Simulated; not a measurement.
One start relaxed at several levels (unnamed code in def2-TZVP with def2 ECPs; correlated levels with the program's default frozen cores; the program runs unrestricted): SnH4, multiplicity 3.

```xyz
5

Sn    -0.0549    -0.0218     0.0000
H     -1.0736     1.1365    -0.5063
H      0.2623    -1.0727    -1.1787
H     -0.5751    -0.7370     1.3308
H      1.4413     0.6950     0.3541
```
Charge 0, spin multiplicity 3.

CCSD(T) started from a stationary point reached with PBE0/def2-TZVP with def2 ECPs. Bonds are judged by distance (1.2 times the sum of covalent radii, 1.32 for bridging hydrogen, 1.5 where pieces are held stiffly; atoms across a flat four-ring of two O, N, S or halogen bridges, and doubly bridged s-block atoms, are not joined).

The multiplicity alone is fixed; the levels may sit in different spatial states.

| level | first stationary point | lowering from it (kcal/mol) | final structure | point group | Sn–H bonds (Å) | lowest mode (cm⁻¹) | rough cost (core-s, shared machine) |
|---|---|---|---|---|---|---|---|
| PBE | no bound minimum reached, the pieces drift apart (imaginary modes left, in cm⁻¹: 14i; the symmetry of the start may hold them in an orientation that does not bind) | 0.0 | separated H3Sn + H (closest contact H···H 4.7 Å) | Cs | 1.732 | - | 50 |
| r2SCAN | very flat minimum (lowest mode 13 cm⁻¹; its symmetry is not resolved) | 0.0 | separated H3Sn + H (closest contact H···H 4.4 Å) | Cs | 1.715 | 13 | 90 |
| B3LYP (VWN5) | no bound minimum reached, the pieces drift apart | 0.0 | separated H3Sn + H (closest contact H···H 6.0 Å) | C1 | 1.724 | - | 60 |
| PBE0 | no bound minimum reached, the pieces drift apart (imaginary modes left, in cm⁻¹: 14i; the symmetry of the start may hold them in an orientation that does not bind) | 0.0 | separated H3Sn + H (closest contact H···H 4.8 Å) | C3v | 1.715 | - | 60 |
| CCSD(T) | very flat minimum (lowest mode 14 cm⁻¹; its symmetry is not resolved) | 0.0 | separated H3Sn + H (closest contact H···H 4.8 Å) | C3v | 1.705 | 14 | 1000 (from a pre-relaxed start) |

Spin–orbit coupling is left out, which matters for heavy atoms. Which piece holds the spin is not read from the run. Distances between the pieces and their soft modes are only loosely converged.
PBE: At this level the state lies 76.0 kcal/mol above the end found at multiplicity 1.
PBE, r2SCAN, B3LYP (VWN5), PBE0: At the end point <S²> = 2.00.
r2SCAN: At this level the state lies 76.9 kcal/mol above the end found at multiplicity 1.
B3LYP (VWN5): At this level the state lies 78.4 kcal/mol above the end found at multiplicity 1.
PBE0: At this level the state lies 76.7 kcal/mol above the end found at multiplicity 1.
CCSD(T): At this level the state lies 77.6 kcal/mol above the end found at multiplicity 1.
CCSD(T): At the end point <S²> of the reference = 2.00.
CCSD(T): Frozen orbitals beyond the core potentials: 4.
